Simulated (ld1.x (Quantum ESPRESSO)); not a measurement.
Building the ultrasoft potential for americium (PBEsol, fully relativistic).

```
Element                 : Am
Generator               : ld1.x (Quantum ESPRESSO) 7.5
Type                    : ultrasoft
Functional              : PBEsol
Relativity              : fully relativistic
Frozen core             : [Rn]
Valence charge          : 9
Reference configuration : 5f7 6d0 7s1.5 7p0.5
Partial waves           : 7s (bound): rcut 1.75, rcutus 1.85 bohr; 7s channel at 3.05 Ry: rcut 1.75, rcutus 1.85 bohr; 7p (bound): rcut 2.95, rcutus 3.90 bohr; 7p channel at 0.25 Ry: rcut 2.95, rcutus 3.90 bohr; 6d (bound, empty): rcut 3.25, rcutus 3.90 bohr; 6d channel at 1.1 Ry: rcut 3.25, rcutus 3.90 bohr; 5f (bound): rcut 1.25, rcutus 1.45 bohr; 5f channel at 0.7 Ry: rcut 1.25, rcutus 1.45 bohr
Local potential         : all-electron potential smoothed inside 1.10 bohr (lloc = -2)
Core correction         : none
Augmentation charge     : PSQ, radius 1.40 bohr
```

Open shells are filled in proportion to 2j + 1 (rel_dist='average').

Question: Does the generator finish with these settings?

Answer: No. ld1.x (Quantum ESPRESSO) 7.5 stopped with "chargeps: negative rho": the pseudo-density turned negative during the self-consistent test, most likely because a state had been found with a wrong node count and its wave set to zero before. Before that it printed "Warning: n=1, l=0 expected 0 nodes, found 1".

Cost: the run behind this lasted 1.1 s of wall time on one thread (processor not recorded).
